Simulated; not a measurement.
A structure relaxed at PBE-D4/def2-SVP, charge 0, singlet:

```tsv
atom	x (Å)	y (Å)	z (Å)
C1	-1.8198	-1.5981	1.6579
C2	-2.7328	-2.8002	1.7674
C3	-1.6532	-0.7504	2.7635
C4	-0.8343	0.4146	2.8183
C5	-0.7799	1.2076	4.1078
C6	1.8221	1.5965	-1.6571
C7	2.7353	2.7984	-1.7667
C8	1.6558	0.7485	-2.7625
C9	0.8360	-0.4159	-2.8174
C10	0.7756	-1.2047	-4.1092
N11	-0.1173	0.8365	1.7941
N12	0.1192	-0.8377	-1.7931
O13	-1.2660	-1.4803	0.4938
O14	1.2679	1.4792	-0.4931
Pd15	0.0009	-0.0005	0.0004
H16	-3.1953	-2.8903	2.7673
H17	-3.5335	-2.7311	1.0022
H18	-2.1600	-3.7248	1.5477
H19	-2.2077	-1.0099	3.6749
H20	-1.4236	0.7668	4.8907
H21	-1.1093	2.2536	3.9360
H22	0.2593	1.2488	4.4958
H23	0.4379	1.6880	1.9413
H24	3.2026	2.8849	-2.7648
H25	2.1613	3.7238	-1.5535
H26	3.5323	2.7325	-0.9974
H27	2.2108	1.0074	-3.6737
H28	1.4528	-0.7899	-4.8779
H29	-0.2563	-1.2003	-4.5188
H30	1.0561	-2.2640	-3.9335
H31	-0.4365	-1.6889	-1.9401
```

(1) Give its formula, name or SMILES and point group.

(2) Summarise the bond lengths by kind (pairs closer than 1.2 times the sum of covalent radii, bridged metal pairs left out).

Answers

(1) trans-Pd(acnac)2 (C₁₀H₁₆N₂O₂Pd). Point group C2h (tolerance 0.1 Å).

(2) 8 × C–C 1.40 to 1.51 Å; 2 × C–N 1.32 Å; 2 × C–O 1.29 Å; 2 × N–Pd 1.98 Å; 2 × O–Pd 2.01 Å; 14 × C–H 1.10 to 1.11 Å; 2 × H–N 1.03 Å. The metal has 4 neighbours: N 1.98 Å, N 1.98 Å, O 2.01 Å, O 2.01 Å.

In the def2 sets Pd takes a core potential; there is no spin–orbit coupling.

The PBE-D4/def2-SVP relaxation behind this (31 atoms in its input) needed 15 s (wall time) on one NVIDIA H100 GPU, with 2 threads of AMD EPYC 7R13. Command: `dft run in.yaml --threads 2 --pin off --events-out ev --progress --plain --max-ram 22528MiB --backend cuda --devices 0, --max-vram 18GiB`. The host and GPU were shared with other jobs. The program was a development build.
